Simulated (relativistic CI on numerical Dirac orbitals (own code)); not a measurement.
Line list: Electric-dipole lines, Cn⁶¹⁺

These numbers are calculated, not measured: Dirac-Coulomb-Breit CI, KLI orbitals optimised for each configuration, QED by a radiative potential, unscaled Slater integrals (own radial code, finite nucleus).

Configuration list (outside the closed core [Ar] 3d10 4p6 4d10): 4s²4f⁵, 4s²4f⁴5s, 4s²4f³5s², 4s²4f⁴5p, 4s4f⁶, 4s²4f³5s5p, 4s²4f³5p², 4s²4f⁴6s. Levels of other configurations are missing.

```
λ vac (Å)                Lower                 Upper   A (s⁻¹)  E lower (Ry)  E upper (Ry)
   17.930    4s²4f⁵ ⁴G°5/2 [1]  4s²4f⁴5s ⁴H7/2 [199]  1.48e+07        0.0000       50.8235
   18.903    4s²4f⁵ ⁴G°7/2 [2]  4s²4f⁴5s ²H9/2 [200]  2.19e+06        2.7483       50.9566
   18.955    4s²4f⁵ ⁴G°7/2 [2]  4s²4f⁴5s ⁴H7/2 [199]  6.92e+06        2.7483       50.8235
   19.136    4s²4f⁵ ²H°9/2 [7]  4s²4f⁴5s ²H9/2 [200]  8.32e+06        3.3364       50.9566
   19.185   4s²4f⁵ ²I°11/2 [8]  4s²4f⁴5s ²H9/2 [200]  2.28e+07        3.4577       50.9566
   19.190    4s²4f⁵ ²H°9/2 [7]  4s²4f⁴5s ⁴H7/2 [199]  6.51e+06        3.3364       50.8235
   19.542  4s²4f⁵ ²H°11/2 [13]  4s²4f⁴5s ²H9/2 [200]  7.65e+06        4.3248       50.9566
   20.308   4s²4f⁵ ⁶F°5/2 [17]  4s²4f⁴5s ⁴H7/2 [199]  8.42e+05        5.9511       50.8235
   20.460   4s²4f⁵ ⁴G°7/2 [26]  4s²4f⁴5s ²H9/2 [200]  3.54e+06        6.4180       50.9566
   20.522   4s²4f⁵ ⁴G°7/2 [26]  4s²4f⁴5s ⁴H7/2 [199]  8.30e+06        6.4180       50.8235
   20.533   4s²4f⁵ ⁴H°9/2 [33]  4s²4f⁴5s ²H9/2 [200]  9.00e+06        6.5760       50.9566
   20.550  4s²4f⁵ ²H°11/2 [35]  4s²4f⁴5s ²H9/2 [200]  1.09e+07        6.6137       50.9566
   20.595   4s²4f⁵ ⁴H°9/2 [33]  4s²4f⁴5s ⁴H7/2 [199]  4.28e+06        6.5760       50.8235
   20.740   4s²4f⁵ ⁴G°5/2 [39]  4s²4f⁴5s ⁴H7/2 [199]  4.26e+06        6.8862       50.8235
   20.783  4s²4f⁵ ²H°11/2 [42]  4s²4f⁴5s ²H9/2 [200]  1.45e+07        7.1095       50.9566
   20.848   4s²4f⁵ ⁴G°5/2 [43]  4s²4f⁴5s ⁴H7/2 [199]  3.72e+06        7.1133       50.8235
   20.861  4s²4f⁵ ²H°11/2 [46]  4s²4f⁴5s ²H9/2 [200]  8.04e+06        7.2732       50.9566
   20.957   4s²4f⁵ ²F°7/2 [49]  4s²4f⁴5s ⁴H7/2 [199]  1.82e+06        7.3416       50.8235
   21.271  4s²4f⁵ ²H°11/2 [57]  4s²4f⁴5s ²H9/2 [200]  4.52e+06        8.1161       50.9566
   21.636   4s²4f⁵ ⁴F°5/2 [65]  4s²4f⁴5s ⁴H7/2 [199]  1.67e+06        8.7055       50.8235
```

Terms are leading LS components. Brackets give the number of a level in order of energy, since labels repeat. The list gives strong lines, with weight on those to low levels, without lines whose two gauges differ by over a factor of 2.5, among the lowest 200 of 2907 levels, so that lines to higher ones, which can be the strongest, are missing. Levels whose partners in the same complex of configurations lie outside the list can be far off, and so can their lines. Rates are taken at the computed energies, electric ones in the length gauge.

At this charge energies of transitions that change n are usually good to better than 1 %, and those within a shell (Δn = 0) to a few per cent.

LS names give the leading component of a level, which can be under half, so a name can repeat, a term be missing and a line seem to break the LS rules.

Run time: the run behind this took 1.6 s of wall time on one thread (processor not recorded).
